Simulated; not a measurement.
The numbers below are computed, except where a source is named.
The uranium ion U5+, 87 electrons, occupied as [Rn] 5f1. Level of theory: scalar-relativistic Kohn-Sham, PBE, spin-polarised, spherical densities, finite nucleus; open shells are filled with parallel spins first (spin-orbit coupling, left out, can overturn this in heavy ions); Fermi nuclear charge, rms radius 5.8571 fm (a radial shooting solver on a logarithmic mesh with Libxc functionals). Some entries of the table are withheld. Estimate them.

orbital,occ.,eigenvalue (eV),r(max) (bohr)
1s down,1,-115975.8,0.008131
1s up,1,-115975.8,0.008131
2s up,1,-21733.85,0.04832
2s down,1,-21733.85,0.04832
2p up,3,-18080.26,0.04127
2p down,3,-18080.26,0.04127
3s up,1,-5530.967,0.1367
3s down,1,-5530.859,0.1367
3p up,3,-4516.004,0.1395
3p down,3,-4515.891,0.1395
3d up,5,-3631.907,0.1140
3d down,5,-3631.820,0.1140
4s up,1,-1451.857,0.3045
4s down,1,-1451.786,0.3045
4p up,3,-1120.023,0.3253
4p down,3,-1119.964,0.3253
4d up,5,-784.9581,0.3284
4d down,5,-784.8943,0.3284
4f up,7,-429.9151,0.2854
4f down,7,-429.8113,0.2854
5s up,1,-366.3887,0.6332
5s down,1,-366.0207,0.6330
5p up,3,-263.5720,0.7030
5p down,3,-263.0765,0.7027
5d up,5,-154.6592,0.7938
5d down,5,-154.0310,0.7932
6s up,1,-99.1844,1.326
6s down,1,-98.5453,1.327
6p up,3,(1),1.550
6p down,3,(2),1.553
5f up,1,-55.5128,(3)
5f down,0,-54.8432,(4)

Answer. 
(1) 6p up eigenvalue (eV): -71.9527
(2) 6p down eigenvalue (eV): -71.4598
(3) 5f up r(max) (bohr): 1.020
(4) 5f down r(max) (bohr): 1.019

Time and hardware: the calculation behind this took 0.34 s of wall time on one thread (processor not recorded).
